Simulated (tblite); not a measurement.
Species: C5H13GeN.
SMILES with atom numbers: `[CH3:1][CH2:2][GeH2:3]/[CH:4]=[CH:5]\[CH2:6][NH2:7]` (hydrogens: H8, H9, H10 on C1; H11, H12 on C2; H13, H14 on Ge3; H15 on C4; H16 on C5; H17, H18 on C6; H19, H20 on N7)

Computed with GFN2-xTB (tblite), gas phase: L-BFGS steps from a force-field or distance-geometry start until the largest atomic force falls under 0.01 eV/Å.

Geometry at step 8:
```
atom  x, y, z in Å
C1      3.4934   -0.0152   -0.3848
C2      2.2520    0.7991   -0.7504
Ge3     0.5898   -0.2306   -0.5615
C4     -0.6192    0.8637    0.4923
C5     -1.8020    0.4230    0.9052
C6     -2.3669   -0.8822    0.4369
N7     -3.5389   -0.6505   -0.4126
H8      3.7843   -0.6619   -1.2122
H9      3.2839   -0.6840    0.4529
H10     4.3342    0.6316   -0.1193
H11     2.1419    1.6657   -0.0917
H12     2.3416    1.1984   -1.7606
H13    -0.0234   -0.6369   -1.8827
H14     0.8349   -1.5341    0.1627
H15    -0.3036    1.8675    0.7420
H16    -2.5070    1.0448    1.4518
H17    -2.6300   -1.5499    1.2674
H18    -1.6226   -1.4025   -0.1786
H19    -4.3257   -0.3054    0.1342
H20    -3.3219    0.0703   -1.1036
```

Task: Give the atomic forces at this geometry.

Result: 
```
atom  Fx (eV/Å)  Fy (eV/Å)  Fz (eV/Å)
  C1      0.025     -0.016      0.013
  C2      0.235      0.037      0.021
 Ge3     -0.027     -0.223     -0.102
  C4     -0.407     -0.040      0.056
  C5     -0.031      0.012     -0.186
  C6     -0.194     -0.006     -0.147
  N7     -0.061      0.005      0.079
  H8      0.027      0.135     -0.036
  H9      0.042      0.211      0.073
 H10     -0.115     -0.134     -0.105
 H11      0.199     -0.061      0.035
 H12      0.091      0.004     -0.010
 H13      0.035      0.063      0.007
 H14      0.087      0.032     -0.035
 H15      0.034      0.022      0.104
 H16      0.164      0.021      0.121
 H17     -0.166      0.207     -0.100
 H18     -0.100      0.023      0.056
 H19      0.133     -0.047      0.010
 H20      0.029     -0.245      0.149
```

The largest, 0.41 eV/Å, acts on C4; the rms over all components is 0.117 eV/Å. The forces sum to zero within rounding, as they must for an isolated molecule in no field.

Task: Give the force on C4 in Eh/bohr and in nN.

Result: 0.413 eV/Å ÷ 51.422 = 0.00803 Eh/bohr, and 0.413 eV/Å × 1.602 = 0.66 nN.

Task: How far is this geometry from the end of the optimisation?

Result: 0.183 eV above it, and 0.547 Å rms away after alignment. The bonds farthest from their final lengths, with half the difference of the two atoms' forces along the bond (positive lengthens):

```csv
bond,now (Å),final (Å),force along bond (eV/Å)
C2–Ge3,1.964,1.981,+0.17
Ge3–C4,1.942,1.957,+0.21
C6–N7,1.466,1.457,-0.12
C1–C2,1.529,1.522,-0.07
N7–H20,1.022,1.015,-0.10
C1–H10,1.094,1.089,-0.10
```

The angle farthest from its final value is Ge3–C4–C5, 122.4° against 127.4°.

Of the 2 listed bonds off by 0.010 Å or more, this force points towards the final length in 2.

The cost below is that of the whole relaxation. The run took 1.8 s on one thread, Arm Neoverse N1 (aarch64), shared host with 64 logical CPUs at a one-minute load of 61.
